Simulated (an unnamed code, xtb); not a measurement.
One start relaxed at several levels (xtb for GFN2-xTB, else the unnamed code in def2-TZVP with def2 ECPs; the unnamed code runs restricted): SbBr3 (intended: SMILES [Br][Sb]([Br])[Br]), every atom displaced at random, sigma 0.20 A.

```xyz
4

Sb     0.2245     0.6845     0.6218
Br     1.9144    -0.4390    -1.1716
Br    -1.6420     1.2763    -0.7579
Br    -0.4970    -1.5217     1.3076
```
Charge 0, spin multiplicity 1.

Bonds are judged by distance (1.2 times the sum of covalent radii, 1.32 for bridging hydrogen, 1.5 where pieces are held stiffly; atoms across a flat four-ring of two O, N, S or halogen bridges, and doubly bridged s-block atoms, are not joined).

```json
[
 {"level": "GFN2-xTB", "first stationary point": "minimum", "lowering from it (kcal/mol)": "0.0", "final structure": "same bonds", "point group": "C3v", "Br–Sb bonds (Å)": "2.552", "lowest mode (cm⁻¹)": "65", "rough cost (core-s, shared machine)": "-"},
 {"level": "PBE", "first stationary point": "minimum", "lowering from it (kcal/mol)": "0.0", "final structure": "same bonds", "point group": "C3v", "Br–Sb bonds (Å)": "2.531", "lowest mode (cm⁻¹)": "70", "rough cost (core-s, shared machine)": "100"},
 {"level": "B3LYP (VWN5)", "first stationary point": "minimum", "lowering from it (kcal/mol)": "0.0", "final structure": "same bonds", "point group": "C3v", "Br–Sb bonds (Å)": "2.532", "lowest mode (cm⁻¹)": "73", "rough cost (core-s, shared machine)": "400"}
]
```
